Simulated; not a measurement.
Cost and result up the ladder for BCl2Ph (C₆H₅BCl₂) (14 atoms). Charge 0, multiplicity 1. Geometry: PBE-D4/def2-SVP.

Cartesian coordinates in Å:
```
B 0.693 -1.769 -1.447
Cl 0.048 -3.407 -1.277
Cl 1.874 -1.499 -2.735
C 0.243 -0.620 -0.507
C -0.704 -0.847 0.524
C -1.112 0.189 1.373
C -0.580 1.479 1.209
C 0.360 1.729 0.195
C 0.766 0.690 -0.652
H -1.121 -1.858 0.652
H -1.848 -0.007 2.167
H -0.899 2.295 1.876
H 0.777 2.739 0.067
H 1.502 0.886 -1.446
```

Hardware A = 2 threads of AMD EPYC 7R13 on a shared host and a share (18 GiB) of an NVIDIA H100 80GB HBM3; B = 2 threads of AMD EPYC 7R13 on a shared host. Times are rough, and most runs start from the orbitals of an earlier one. ωB97M-V/def2-TZVPD serves as the yardstick here, not as an exact answer. Differences are given only for rows in sets of like size (and for xTB, whose basis is part of the method), since another set adds its own error. Binding counts from free atoms at the same level (B doublet, Cl doublet, C triplet, H doublet; other spins of the atoms weren't run), without zero-point energy or a counterpoise term.

B3LYP takes the VWN-RPA correlation. Correlated methods freeze 17 core orbitals. The rows differ in basis, and correlated rows in double-zeta sets carry the largest basis error.

Run but left out: HF/6-31G (restricted singlet, unstable in another Hartree–Fock run and untested here).

Correlated methods converge slowly with the basis, most of all in double-zeta sets.

```csv
level,functions,wall time,binding energy per atom (eV),difference from ωB97M-V/def2-TZVPD (eV),remarks
PBE-D4/def2-SVP [B],159,3.2 s,5.16,–,–
B3LYP-D4/6-31G [B],99,3.2 s,4.75,–,–
PBE-D4/def2-TZVP (with forces) [A],321,3.6 s,5.07,0.18,–
BLYP-D4/def2-TZVP [A],321,4.4 s,4.88,-0.01,–
PBE0-D4/def2-SVP [B],159,4.7 s,5.06,–,–
r2SCAN-D4/def2-TZVP [A],321,4.8 s,4.93,0.04,–
PBE0-D4/def2-TZVPD [A],396,5.5 s,4.97,0.08,–
PBE0-D4/def2-TZVP [A],321,5.5 s,4.97,0.08,–
BHLYP-D4/def2-TZVP [A],321,6 s,4.72,-0.17,–
MP2/def2-TZVP [A],321,6 s,4.89,0.00,restricted SCF unstable
PBE-D4/def2-TZVPD [A],396,7 s,5.07,0.18,–
CCSD(T)/def2-SVP [A],159,7.5 s,4.71,–,restricted SCF unstable
ωB97M-V/def2-TZVP [A],321,9 s,4.89,0.00,–
ωB97M-V/def2-TZVPD [A],396,15 s,4.89,0.00,–
```
